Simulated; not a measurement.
Reactions of `[BH2][Al]([NH2])[NH2]`.

Program: an electronic-structure code. Geometries: PBE0-D4/def2-TZVP. ΔE: electronic, gas phase. CCSD(T)/CBS is the MP2 limit (def2-TZVPP, def2-QZVPP) plus CCSD(T) − MP2 in def2-TZVPP, frozen cores. This one scheme is used for every species. Functionals use def2-TZVPP. Each species was taken in one conformer, which may not be the lowest.

```csv
reaction,CCSD(T)/CBS(def2) (kJ/mol)
`[BH2][Al]([NH2])[NH2]` + `SBS` → `BSBS` + `[NH2][AlH][NH2]`,-114
`[BH2][Al]([NH2])[NH2]` + `SC1[SiH2]S1` → `BC1[SiH2]S1` + `[NH2][Al]([NH2])[SH]`,?
`[BH2][Al]([NH2])[NH2]` + `[CH3][AlH][CH3]` → `B[CH2][AlH][CH3]` + `[NH2][AlH][NH2]`,-79
`[BH2][Al]([NH2])[NH2]` + `O[SiH2]CCl` → `BC[SiH2]O` + `[NH2][Al]([NH2])[Cl]`,-292
`[BH2][Al]([NH2])[NH2]` + silanol → `[NH2][Al]([NH2])[O][SiH3]` + BH₃,-189
```

Fill in the missing values. (Estimate.)

The program gave: `[BH2][Al]([NH2])[NH2]` + `SC1[SiH2]S1` → `BC1[SiH2]S1` + `[NH2][Al]([NH2])[SH]`: -233.8 kJ/mol.

Largest T1 diagnostic: 0.015, for `BSBS`.

Wall-clock times of runs on species here: CCSD(T)/def2-QZVPP single point (2 runs), 4.6 s to 8.8 min each. They ran on 2 to 4 threads of Intel Xeon Platinum 8259CL (where recorded). Some shared hosts; development build.
